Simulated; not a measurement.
Results of a calculation; reference values are marked as such.
The hassium ion Hs69+, configuration [Kr] 4d3. Level of theory: scalar-relativistic Kohn-Sham, SCAN, spin-polarised, spherical densities, finite nucleus; open shells are filled with parallel spins first (spin-orbit coupling, left out, can overturn this in heavy ions); meta-GGA in the generalised Kohn-Sham scheme; Fermi nuclear charge, rms radius 5.97 fm (estimated from 0.836 A^(1/3) + 0.57 fm) (a radial shooting solver on a logarithmic mesh with Libxc functionals).

Radial electron density D(r) = 4 pi r^2 rho(r):

r (bohr)  D(r) (e/bohr)  spin D(r)
0.001063          57.93  -0.000546
0.001198          65.32  -0.000609
0.001351          73.33  -0.000675
0.001511          81.36  -0.000739
0.001703          90.48  -0.000809
0.001921          100.0  -0.000878
0.002165          109.9  -0.000943
0.002422          119.2  -0.000998
0.002731          129.1   -0.00105
0.003079          138.5   -0.00108
0.003472          147.2   -0.00109
0.003883          154.3   -0.00108
0.004378          160.5   -0.00101
0.004936          164.8  -0.000878
0.005566          167.0  -0.000632
0.006225          166.9  -0.000232
0.007019          164.6   0.000511
0.007914          160.4    0.00183
0.008923          154.8    0.00420
0.009981          149.4    0.00828
0.01125           144.4     0.0154
0.01269           141.8     0.0281
0.01431           142.8     0.0504
0.016             148.1     0.0852
0.01804           158.5      0.147
0.02034           173.2      0.248
0.02293           190.2      0.409
0.02565           205.3      0.639
0.02892           217.2       1.00
0.03261           221.6       1.52
0.03677           216.7       2.23
0.04113           204.6       3.07
0.04637           187.6       4.13
0.05228           172.3       5.27
0.05895           165.2       6.28
0.06593           168.8       6.87
0.07434           181.7       6.84
0.08382           196.8       5.92
0.0945            203.4       4.14
0.1057            194.7       2.10
0.1192            168.6      0.339
0.1344            133.1     0.0765
0.1515            100.7       2.09
0.1695            81.76       5.88
0.1911            74.66       10.9
0.2154            73.82       14.9
0.2429            69.49       16.3
0.2717            57.98       14.7
0.3063            40.08       10.8
0.3454            22.58       6.50
0.3894            10.17       3.14
0.4356            3.878       1.29
0.4911            1.069      0.387
0.5537           0.2205     0.0875
0.6243          0.03302     0.0144
0.6983         0.004076    0.00196
0.7873        0.0002963   0.000158

D(r) has 3 maxima, at r = 0.00584, 0.0326, 0.0938 bohr, and minima at 0.0131, 0.0599 bohr, inside which lie 1.79, 10.61 electrons.

Cost: the run behind this took 0.15 s of wall time on one thread (processor not recorded).
